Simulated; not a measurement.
Relaxation of isotetrasilane (intended: SMILES [SiH3][SiH]([SiH3])[SiH3]; torsions set: Si1-Si2-Si3-H9 = 0 deg, Si1-Si2-Si4-H12 = 120 deg). Method: PBE0-D3(BJ)/def2-TZVP, restricted as run.

Input:
```yaml
crystal:
  periodic: [false, false, false]
  atoms:
    - { symbol: Si, position_ang: [0.005, 2.0939, -0.7608] }
    - { symbol: Si, position_ang: [0.0545, 0.1601, 0.5355] }
    - { symbol: Si, position_ang: [1.9258, -1.1503, 0.0859] }
    - { symbol: Si, position_ang: [-1.9435, -1.0238, 0.4168] }
    - { symbol: H, position_ang: [1.2236, 2.8995, -0.6623] }
    - { symbol: H, position_ang: [-0.1499, 1.751, -2.1771] }
    - { symbol: H, position_ang: [-1.1047, 2.9921, -0.4312] }
    - { symbol: H, position_ang: [0.1924, 0.6084, 1.9433] }
    - { symbol: H, position_ang: [2.8031, -0.5808, -0.9403] }
    - { symbol: H, position_ang: [1.5174, -2.4681, -0.4075] }
    - { symbol: H, position_ang: [2.7693, -1.3932, 1.2587] }
    - { symbol: H, position_ang: [-1.7913, -2.3841, -0.1045] }
    - { symbol: H, position_ang: [-2.6115, -1.1615, 1.7143] }
    - { symbol: H, position_ang: [-2.8905, -0.3434, -0.4705] }
basis:
  gaussian: { orbitals: def2-TZVP }
hamiltonian:
  xc: pbe0
  dispersion: d3bj
magnetization:
  spin_polarized: false
relax:
  f_tol: 0.004
  max_steps: 150
  escape_saddle: false
```

Output:

```
[...]
relax step  13: F+E_penalty+E_count = -31661.00245692 eV  Δ(F+E_penalty+E_count) = -1.955e-3 eV  max|allowed force component| = 1.852e-1 eV/Å  Δτ_max = 0.1951 Å  (25 SCF iters, accepted)
these checks for a lower state are left out or cut short: starts, cluster_reference, orbital_swaps, neighbouring_geometries, increment
integrals: 0.16 GiB planned
1512 factors; their error is unknown
mean field: 1.36 GiB planned
mean field -31660.65516835 eV, -1163.5076170742 hartree, gradient 9.0e-5 eV, S^2 0.000000; 0 other end points of the search recorded, 0 dependent functions left out
the calculation of the forces begins
reference -31660.65521346 eV, -1163.5076187317 hartree; 33, 33 occupied and 175, 175 virtual orbitals, 1512 factors
relax step  14: F+E_penalty+E_count = -31661.00583740 eV  Δ(F+E_penalty+E_count) = -3.380e-3 eV  max|allowed force component| = 1.006e-1 eV/Å  Δτ_max = 0.0297 Å  (24 SCF iters, accepted)
these checks for a lower state are left out or cut short: starts, cluster_reference, orbital_swaps, neighbouring_geometries, increment
integrals: 0.16 GiB planned
1512 factors; their error is unknown
mean field: 1.36 GiB planned
mean field -31660.65698767 eV, -1163.5076839327 hartree, gradient 8.9e-5 eV, S^2 0.000000; 0 other end points of the search recorded, 0 dependent functions left out
the calculation of the forces begins
reference -31660.65703286 eV, -1163.5076855933 hartree; 33, 33 occupied and 175, 175 virtual orbitals, 1512 factors
relax step  15: F+E_penalty+E_count = -31661.00787646 eV  Δ(F+E_penalty+E_count) = -2.039e-3 eV  max|allowed force component| = 5.400e-3 eV/Å  Δτ_max = 0.0494 Å  (24 SCF iters, accepted)
these checks for a lower state are left out or cut short: starts, cluster_reference, orbital_swaps, neighbouring_geometries, increment
integrals: 0.16 GiB planned
1512 factors; their error is unknown
mean field: 1.36 GiB planned
mean field -31660.65778408 eV, -1163.5077132003 hartree, gradient 1.1e-5 eV, S^2 0.000000; 0 other end points of the search recorded, 0 dependent functions left out
the calculation of the forces begins
reference -31660.65782952 eV, -1163.5077148701 hartree; 33, 33 occupied and 175, 175 virtual orbitals, 1512 factors
relax step  16: F+E_penalty+E_count = -31661.00877789 eV  Δ(F+E_penalty+E_count) = -9.014e-4 eV  max|allowed force component| = 4.834e-2 eV/Å  Δτ_max = 0.1057 Å  (25 SCF iters, accepted)
these checks for a lower state are left out or cut short: starts, cluster_reference, orbital_swaps, neighbouring_geometries, increment
integrals: 0.16 GiB planned
1512 factors; their error is unknown
mean field: 1.36 GiB planned
mean field -31660.65823023 eV, -1163.5077295961 hartree, gradient 8.8e-5 eV, S^2 0.000000; 0 other end points of the search recorded, 0 dependent functions left out
the calculation of the forces begins
reference -31660.65827573 eV, -1163.5077312682 hartree; 33, 33 occupied and 175, 175 virtual orbitals, 1512 factors
relax step  17: F+E_penalty+E_count = -31661.00906185 eV  Δ(F+E_penalty+E_count) = -2.840e-4 eV  max|allowed force component| = 3.385e-2 eV/Å  Δτ_max = 0.0261 Å  (23 SCF iters, accepted)
these checks for a lower state are left out or cut short: starts, cluster_reference, orbital_swaps, neighbouring_geometries, increment
integrals: 0.16 GiB planned
1512 factors; their error is unknown
mean field: 1.36 GiB planned
mean field -31660.65835504 eV, -1163.5077341826 hartree, gradient 8.4e-6 eV, S^2 0.000000; 0 other end points of the search recorded, 0 dependent functions left out
the calculation of the forces begins
reference -31660.65840052 eV, -1163.5077358542 hartree; 33, 33 occupied and 175, 175 virtual orbitals, 1512 factors
relax step  18: F+E_penalty+E_count = -31661.00931505 eV  Δ(F+E_penalty+E_count) = -2.532e-4 eV  max|allowed force component| = 7.720e-3 eV/Å  Δτ_max = 0.0108 Å  (22 SCF iters, accepted)
these checks for a lower state are left out or cut short: starts, cluster_reference, orbital_swaps, neighbouring_geometries, increment
integrals: 0.16 GiB planned
1512 factors; their error is unknown
mean field: 1.36 GiB planned
mean field evaluation 128: about -31660.6584 eV, gradient 1.1e-4 eV
mean field -31660.65840743 eV, -1163.5077361080 hartree, gradient 9.4e-6 eV, S^2 0.000000; 0 other end points of the search recorded, 0 dependent functions left out
the calculation of the forces begins
reference -31660.65845292 eV, -1163.5077377798 hartree; 33, 33 occupied and 175, 175 virtual orbitals, 1512 factors
relax step  19: F+E_penalty+E_count = -31661.00934538 eV  Δ(F+E_penalty+E_count) = -3.033e-5 eV  max|allowed force component| = 3.249e-3 eV/Å  Δτ_max = 0.0057 Å  (21 SCF iters, accepted)
these checks for a lower state are left out or cut short: starts, cluster_reference, orbital_swaps, neighbouring_geometries, increment
integrals: 0.16 GiB planned
1512 factors; their error is unknown
mean field: 1.36 GiB planned
mean field -31660.65843874 eV, -1163.5077372588 hartree, gradient 1.4e-5 eV, S^2 0.000000; 0 other end points of the search recorded, 0 dependent functions left out
the calculation of the forces begins
reference -31660.65848424 eV, -1163.5077389309 hartree; 33, 33 occupied and 175, 175 virtual orbitals, 1512 factors
relax step  20: F+E_penalty+E_count = -31661.00935730 eV  Δ(F+E_penalty+E_count) = -1.191e-5 eV  max|allowed force component| = 1.559e-3 eV/Å  Δτ_max = 0.0071 Å  (21 SCF iters, accepted)
these checks for a lower state are left out or cut short: starts, cluster_reference, orbital_swaps, neighbouring_geometries, increment
integrals: 0.16 GiB planned
1512 factors; their error is unknown
mean field: 1.36 GiB planned
mean field -31660.65844327 eV, -1163.5077374253 hartree, gradient 1.1e-5 eV, S^2 0.000000; 0 other end points of the search recorded, 0 dependent functions left out
the calculation of the forces begins
reference -31660.65848878 eV, -1163.5077390975 hartree; 33, 33 occupied and 175, 175 virtual orbitals, 1512 factors
relax step  21: F+E_penalty+E_count = -31661.00936376 eV  Δ(F+E_penalty+E_count) = -6.468e-6 eV  max|allowed force component| = 1.538e-3 eV/Å  Δτ_max = 0.0062 Å  (21 SCF iters, accepted)
these checks for a lower state are left out or cut short: starts, cluster_reference, orbital_swaps, neighbouring_geometries, increment
integrals: 0.16 GiB planned
1512 factors; their error is unknown
mean field: 1.36 GiB planned
mean field -31660.65844272 eV, -1163.5077374050 hartree, gradient 1.3e-5 eV, S^2 0.000000; 0 other end points of the search recorded, 0 dependent functions left out
the calculation of the forces begins
reference -31660.65848823 eV, -1163.5077390775 hartree; 33, 33 occupied and 175, 175 virtual orbitals, 1512 factors
relax step  22: F+E_penalty+E_count = -31661.00937033 eV  Δ(F+E_penalty+E_count) = -6.571e-6 eV  max|allowed force component| = 1.816e-3 eV/Å  Δτ_max = 0.0066 Å  (21 SCF iters, accepted)
integrals: 0.16 GiB planned
1512 factors; their error is unknown
mean field: 1.36 GiB planned
mean field evaluation 160: about -31660.6584 eV, gradient 2.2e-2 eV
mean field -31660.65844272 eV, -1163.5077374050 hartree, gradient 1.3e-5 eV, S^2 0.000000; 1 other end points of the search recorded, 0 dependent functions left out
the calculation of the forces begins
reference -31660.65848823 eV, -1163.5077390775 hartree; 33, 33 occupied and 175, 175 virtual orbitals, 1512 factors
Total energy: -31661.00941584 eV, -1163.5206354293 hartree
Atom 0 at    -0.023491     1.919003    -1.088962 Å, force     0.000216    -0.000047    -0.000707 eV/Å
Atom 1 at     0.063161     0.304111     0.598301 Å, force    -0.000065     0.000323    -0.001378 eV/Å
Atom 2 at     1.899026    -1.098299     0.244940 Å, force    -0.000672    -0.001624     0.000708 eV/Å
Atom 3 at    -1.904004    -0.957544     0.575412 Å, force    -0.000449    -0.001816     0.001286 eV/Å
Atom 4 at     1.224995     2.727801    -1.111415 Å, force    -0.000527    -0.000016     0.000195 eV/Å
Atom 5 at    -0.174359     1.241109    -2.404866 Å, force     0.000331     0.000663     0.001241 eV/Å
Atom 6 at    -1.181622     2.831054    -0.888457 Å, force     0.000192    -0.000321    -0.000140 eV/Å
Atom 7 at     0.203176     0.978106     1.922442 Å, force    -0.000041     0.000385     0.000740 eV/Å
Atom 8 at     3.167962    -0.322106     0.266620 Å, force     0.000417     0.000410    -0.000489 eV/Å
Atom 9 at     1.764450    -1.752465    -1.084577 Å, force    -0.000257    -0.000367     0.000175 eV/Å
Atom 10 at     1.965988    -2.155117     1.289977 Å, force     0.000220     0.000900    -0.000390 eV/Å
Atom 11 at    -2.036737    -1.630739    -0.744800 Å, force     0.000266     0.000354     0.000591 eV/Å
Atom 12 at    -1.876729    -1.997676     1.638897 Å, force    -0.000050     0.001375    -0.001691 eV/Å
Atom 13 at    -3.092116    -0.087439     0.786788 Å, force     0.000419    -0.000219    -0.000142 eV/Å
Dipole moment:     0.003063     0.014598     0.028945 e Å
```

Vibrations at the relaxed geometry, end of the output:

```
Atom 6 at    -1.181622     2.831054    -0.888457 Å, force     0.000188    -0.000319    -0.000146 eV/Å
Atom 7 at     0.203176     0.978105     1.922442 Å, force    -0.000040     0.000386     0.000748 eV/Å
Atom 8 at     3.167962    -0.322106     0.266620 Å, force     0.000411     0.000414    -0.000481 eV/Å
Atom 9 at     1.764450    -1.752465    -1.084577 Å, force    -0.000283    -0.000350     0.000162 eV/Å
Atom 10 at     1.965988    -2.155117     1.289977 Å, force     0.000235     0.000890    -0.000404 eV/Å
Atom 11 at    -2.036737    -1.630739    -0.744800 Å, force     0.000291     0.000371     0.000571 eV/Å
Atom 12 at    -1.876729    -1.997676     1.638897 Å, force    -0.000075     0.001367    -0.001700 eV/Å
Atom 13 at    -3.092116    -0.087439     0.786788 Å, force     0.000422    -0.000215    -0.000139 eV/Å
Dipole moment:     0.003062     0.014596     0.028942 e Å
Vibrations: 74.48 82.80 83.04 92.70 93.22 104.59 351.79 418.90 419.08 449.90 450.08 456.61 565.54 567.48 567.57 696.57 696.85 860.13 860.17 899.74 932.63 936.31 936.35 939.39 939.43 941.95 2190.77 2211.74 2211.89 2216.81 2223.28 2223.70 2223.83 2225.91 2226.12 2228.86 cm⁻¹, zero-point energy 2.268922 eV
```

Outcome: the intended bonds are there; minimum. Bonds are judged by distance (1.2 times the sum of covalent radii, 1.32 for bridging hydrogen, 1.5 where pieces are held stiffly; atoms across a flat four-ring of two O, N, S or halogen bridges, and doubly bridged s-block atoms, are not joined).
